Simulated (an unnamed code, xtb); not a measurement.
Relative energy of two structures of C2H6AlFS

Structure a: a singlet given by its coordinates. Structure b: `[CH3][Al]([F])[CH2]S`, a singlet. Both are isolated molecules in the gas phase, relaxed with B3LYP-D3(BJ)/def2-SVP; the shapes shown needn't be the lowest conformers.

a (Å):

```xyz
11

C    -0.7680    1.8360    0.6163
C    -1.4516   -0.9394   -1.3183
Al   -0.4548    0.6843   -0.9172
F     0.7189    1.0972   -2.0464
S    -0.0548   -1.8375   -0.4016
H     0.1809    2.1583    1.0756
H    -1.3096    2.7498    0.3160
H    -1.3691    1.3344    1.3924
H    -1.5801   -1.3814   -2.3144
H    -2.3466   -1.1387   -0.7115
H     0.8362   -1.8262   -1.4217
```

Close contacts (Å): C1–Al3 1.94, C2–Al3 1.95, C2–S5 1.90, Al3–F4 1.68, Al3–S5 2.60, C1–H6 1.10, C1–H7 1.10, C1–H8 1.10, C2–H9 1.10, C2–H10 1.10, S5–H11 1.35.

b (Å):

```csv
atom,x (Å),y (Å),z (Å)
C,-1.5537,0.9028,-0.0184
C,0.0926,-1.6967,-1.6210
Al,-1.5067,-0.8442,-0.8637
F,-2.9101,-1.7466,-0.9980
S,1.5408,-0.5898,-1.4595
H,-0.7463,0.9953,0.7280
H,-2.5143,1.1175,0.4753
H,-1.3734,1.6918,-0.7700
H,-0.1015,-1.9416,-2.6796
H,0.2665,-2.6526,-1.0966
H,2.4770,-1.3862,-2.0307
```

**Question.** Estimate which is lower in electronic energy at CCSD(T)/def2-SVP + ΔMP2/def2-TZVPP, and by roughly how much.

**Answer.** The CCSD(T)/def2-SVP + ΔMP2/def2-TZVPP calculation puts structure a lower, by 3.5 kcal/mol.

How the difference moves with the method:

```csv
level,geometry,E(b) − E(a) (kcal/mol),departure from the last row (kcal/mol),"job, with rough time for the two"
GFN2-xTB,GFN2-xTB,+3.7,+0.2,optimisation
HF/STO-3G,GFN2-xTB,−4.7,−8.2,"single point, 0.66 s"
r2SCAN-D4/def2-SVP,GFN2-xTB,+5.0,+1.4,"single point, 4.9 s"
B3LYP-D3(BJ)/def2-SVP,B3LYP-D3(BJ)/def2-SVP,+3.7,+0.2,"optimisation, 2.7 min"
HF/def2-SVP,B3LYP-D3(BJ)/def2-SVP,+1.5,−2.1,part of the CCSD(T) run
MP2/def2-SVP,B3LYP-D3(BJ)/def2-SVP,+3.5,−0.1,part of the CCSD(T) run
CCSD(T)/def2-SVP,B3LYP-D3(BJ)/def2-SVP,+3.8,+0.2,single point
CCSD(T)/def2-SVP + ΔMP2/def2-TZVPP,B3LYP-D3(BJ)/def2-SVP,+3.5,,"single point, 37 s"
```

HF/STO-3G puts the two in the other order. The largest departure from CCSD(T)/def2-SVP + ΔMP2/def2-TZVPP is that of HF/STO-3G, 8.2 kcal/mol. The last row adds to CCSD(T) the change of the MP2 difference between the two basis sets, here −0.2 kcal/mol.

With harmonic frequencies from B3LYP-D3(BJ)/def2-SVP (ideal gas, rigid rotor, one conformer each, 298.15 K, 1 atm): on the last row, ΔE + ΔZPE = +3.2 kcal/mol. A mode under 50 cm⁻¹ makes harmonic enthalpies and free energies unreliable, so none is given.

The correlated steps freeze 13 core orbitals. Run with the unnamed code, xtb 6.7.1; the last row on 2 threads of Intel(R) Xeon(R) Platinum 8259CL CPU @ 2.50GHz (Skylake/Cascade Lake) on a shared host.
